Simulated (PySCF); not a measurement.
Al(Me)(PH2)2 (CH7AlP2), SMILES [CH3][Al]([PH2])[PH2].

Geometry: ωB97X-D3(BJ)/def2-SVP. Other conformers were not sampled.

Two levels are set side by side: TDA-PBE/def2-SVPD (PySCF) and TDA-CAM-B3LYP/def2-SVPD (PySCF). Vertical, same geometry. The lowest singlet is HOMO→LUMO 93 % with PBE and HOMO→LUMO 93 % with the other functional; states are paired by order. Differences are taken from unrounded values.

```tsv
quantity	TDA-CAM-B3LYP	TDA-PBE	TDA-PBE minus TDA-CAM-B3LYP
lowest singlet excitation (eV)	4.83	4.24	-0.59
lowest triplet excitation (TDA) (eV)	4.15	3.62	-0.53
first bright state (f over 0.05) (eV)	4.83	4.90	0.07
its oscillator strength	0.05	0.06	0.01
```

A lower first singlet is the usual sign of a functional without exact exchange. Differences between two approximate levels are no errors against the true value.

Rough cost on one machine, each run with all the roots and properties that it gave: TDA-CAM-B3LYP against TDA-PBE about 3 times.
